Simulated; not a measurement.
Pa LXXXIV, 8 electrons, occupied as [He] 2s2 2p4.

All-electron calculation, scalar-relativistic Kohn-Sham, exchange-only LDA, spin-polarised, spherical densities, point nucleus; open shells are filled with parallel spins first (spin-orbit coupling, left out, can overturn this in heavy ions). Program: a radial shooting solver on a logarithmic mesh with Libxc functionals.

Energy parts (eV):
| part | energy |
|---|---|
| total | -428291.38 |
| kinetic | 539126.88 |
| electron-nucleus | -983343.46 |
| Hartree | 19616.33 |
| exchange | -3691.12 |

Orbitals (lengths in bohr, moments of r in powers of bohr; r(90%) holds 90 % of the orbital's charge):
orbital,occ.,eigenvalue (eV),r(90%),<r>
1s up,1,-122547.6,0.0256,0.01384
1s down,1,-122500.1,0.0256,0.01384
2s up,1,-29777.88,0.0888,0.05703
2s down,1,-29706.74,0.0888,0.05707
2p up,3,-26363.36,0.0856,0.05259
2p down,1,-26283.00,0.0857,0.05265

The highest occupied level is 2p down at -26283 eV. Spin moment in Bohr magnetons: 2. The density falls to 0.001 e/bohr^3 at r = 0.25 bohr. For comparison, the ionisation energy in NIST's Atomic Spectra Database is 25540 eV (theoretical). In exact Kohn-Sham theory the highest level is minus the ionisation energy, but local and semilocal functionals leave it too shallow, through self-interaction and a potential that decays too fast; potentials with the right tail come closer. Summed over all electrons, <r^2> = 0.02177 bohr^2, which gives a Langevin (diamagnetic) susceptibility term of -0.0172 x 10^-6 cm^3/mol.

Timing: the run behind this needed 0.08 s (wall time) on one thread (processor not recorded).
